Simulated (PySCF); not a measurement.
Cost against size for one kind of job: PySCF, GIAO PBE0/pcSseg-1 NMR shielding, non-relativistic, gas phase; work: shieldings, charges and field gradients. Hardware: an Arm Neoverse V1 with one thread, no GPU, on a shared host. The host was shared with other jobs, so the times are rough.

| species (SMILES) | atoms | electrons | basis functions | SCF cycles | wall time |
| --- | --- | --- | --- | --- | --- |
| CCCCl | 11 | 42 | 110 | 12 | ? |
| BP[SiH2]Cl | 9 | 56 | 114 | 12 | ? |
| CB(P)P | 11 | 48 | 117 | 12 | 7.9 s |
| C#C[SiH2][SiH2][SiH2][SiH3] | 16 | 78 | 180 | 12 | 23 s |
| FCC1=C[C@@H]2C=C[C@H]1O2 | 16 | 66 | 188 | 14 | 24 s |
| c1ccc2c(c1)CC[Se]2 | 17 | 90 | 217 | 12 | 40 s |

Problem. Estimate the withheld figures.

Solution. `CCCCl`: 6.7 s; `BP[SiH2]Cl`: 7.4 s.

Problem. With all rows, how does the wall time grow with the number of basis functions N?

Solution. A straight line through log(time) against log(N) has slope 2.5 between N = 110 and 217, and the rows scatter about it by a factor of about 1.1 (standard error of the fit). This is a fit to these rows, whose iteration counts differ, not the method's formal scaling.

Problem. Which species took longest, and how many times the shortest run?

Solution. `c1ccc2c(c1)CC[Se]2`, at 40 s: about 6 times the shortest (6.7 s).
